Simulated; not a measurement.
Reactions of `O=C=[N][Al]([F])[F]`.

Isolated molecules relaxed with PBE0-D4/def2-TZVP; ΔE leaves out vibrations. CBS: MP2 limit from def2 TZ/QZ plus the TZ coupled-cluster correction, frozen cores. Small cases extrapolate CCSD(T) itself. Functionals use def2-TZVPP. No spin–orbit coupling; open shells (•) take unrestricted orbitals. Spin–orbit coupling would lower the free atoms: a little for Al, C, F, O. Bonds to Br are less sure, by a few kJ/mol each and by 10 to 20 or more in all where they break to atoms, as the def2 sets lack core-valence functions. Scalar relativity is left out up to krypton. Each species was taken in one conformer, which may not be the lowest. Close contacts that the SMILES don't draw, and that count in the energies: Al···F 1.99 Å in `[F][Al]([F])[S][AlH2]`.

| reaction | ωB97X-V (kJ/mol) | CCSD(T)/CBS(def2) (kJ/mol) |
| --- | --- | --- |
| `O=C=[N][Al]([F])[F]` → `[F][Al][F]`• + `[N]=C=O`• | 516 | 524 |
| `O=C=[N][Al]([F])[F]` + `[AlH2][SH]` → `[F][Al]([F])[S][AlH2]` + `N=C=O` | -1 | -2 |
| `O=C=[N][Al]([F])[F]` → Al• + C• + 2 F• + N• + O• | 2976 | 2980 |
| `O=C=[N][Al]([F])[F]` + `C#N` → `N#[C][Al]([F])[F]` + `N=C=O` | 78 | 79 |
| `O=C=[N][Al]([F])[F]` + H₂ → `[F][AlH][F]` + `N=C=O` | 109 | 116 |
| `O=C=[N][Al]([F])[F]` + `O[SiH3]` → `[F][Al]([F])[O][SiH3]` + `N=C=O` | -17 | -19 |
| `O=C=[N][Al]([F])[F]` + H₂ → `O=C=[N][AlH][F]` + H–F | 151 | 156 |
| `O=C=[N][Al]([F])[F]` + HCl → `O=C=[N][Al]([F])[Cl]` + H–F | 21 | 19 |
| `O=C=[N][Al]([F])[F]` + HBr → `[F][Al]([F])[Br]` + `N=C=O` | -15 | -17 |

Largest T1 diagnostic: 0.026, for `[N]=C=O`•, so its coupled-cluster energy is less sure.

Extrapolated directly: `O=C=[N][Al]([F])[F]` → `[F][Al][F]`• + `[N]=C=O`•; `O=C=[N][Al]([F])[F]` → Al• + C• + 2 F• + N• + O•; `O=C=[N][Al]([F])[F]` + H₂ → `[F][AlH][F]` + `N=C=O`; `O=C=[N][Al]([F])[F]` + H₂ → `O=C=[N][AlH][F]` + H–F.

Wall times of runs on species here (2 to 8 atoms): PBE0-D4/def2-TZVPP single point (18 runs), 0.05 to 4.8 s each on 2 threads; wB97X-V/def2-TZVPP single point (18 runs), 0.15 to 14 s each on 2 threads; CCSD(T)/def2-TZVPP single point (18 runs), 0.1 s to 2 min each on 2 threads, plus one NVIDIA H100 GPU for 2 of the runs; PBE0-D4/def2-TZVP relaxation (18 runs), 0.15 to 48 s each on 2 threads; PBE0-D4/def2-TZVP vibrational analysis (18 runs), 0.15 s to 2.5 min each on 2 threads. They ran on AMD EPYC 7R13 or Arm Neoverse V1 (where recorded). Some hosts and some GPUs were shared, and the program was a development build.
